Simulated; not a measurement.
Sg, 106 electrons, occupied as [Rn] 5f14 6d6 (not the ground configuration). All-electron calculation, scalar-relativistic Kohn-Sham, r2SCAN, spin-polarised, spherical densities, finite nucleus; open shells are filled with parallel spins first (spin-orbit coupling, left out, can overturn this in heavy ions); meta-GGA in the generalised Kohn-Sham scheme; Fermi nuclear charge, rms radius 5.97 fm (estimated from 0.836 A^(1/3) + 0.57 fm). Program: a radial shooting solver on a logarithmic mesh with Libxc functionals.

Normalised radial functions P(r) = r R(r), r in bohr:

r           5f up    6d up
0.00145    0.0000   0.0000
0.001997   0.0000   0.0001
0.00275    0.0000   0.0002
0.003787   0.0000   0.0005
0.005215   0.0000   0.0011
0.007124   0.0001   0.0024
0.009811   0.0004   0.0052
0.01351    0.0011   0.0112
0.01861    0.0033   0.0231
0.02562    0.0096   0.0445
0.03529    0.0263   0.0784
0.0486     0.0669   0.1203
0.06692    0.1538   0.1487
0.09216    0.3078   0.1209
0.1269     0.5106   0.0033
0.1748     0.6493  -0.1546
0.2407     0.5215  -0.1918
0.3315     0.0037   0.0049
0.4565    -0.7069   0.2662
0.6286    -1.1521   0.2520
0.8657    -1.0864  -0.1010
1.183     -0.7270  -0.4939
1.629     -0.3598  -0.6894
2.243     -0.1334  -0.6434
3.089     -0.0354  -0.4624
4.254     -0.0060  -0.2621
5.858     -0.0005  -0.1132
8.067     0.0000  -0.0345
11.11     0.0000  -0.0066

5f up: eigenvalue -28.008 eV, 1 radial node at r = 0.332 bohr, <r> = 0.867 bohr, 90 % of the charge inside 1.35 bohr. 6d up: eigenvalue -3.563 eV, 3 radial nodes at r = 0.128, 0.330, 0.803 bohr, <r> = 2.41 bohr, 90 % of the charge inside 3.85 bohr.

Cost: the calculation behind this took 0.33 s (wall time) on one thread (processor not recorded).
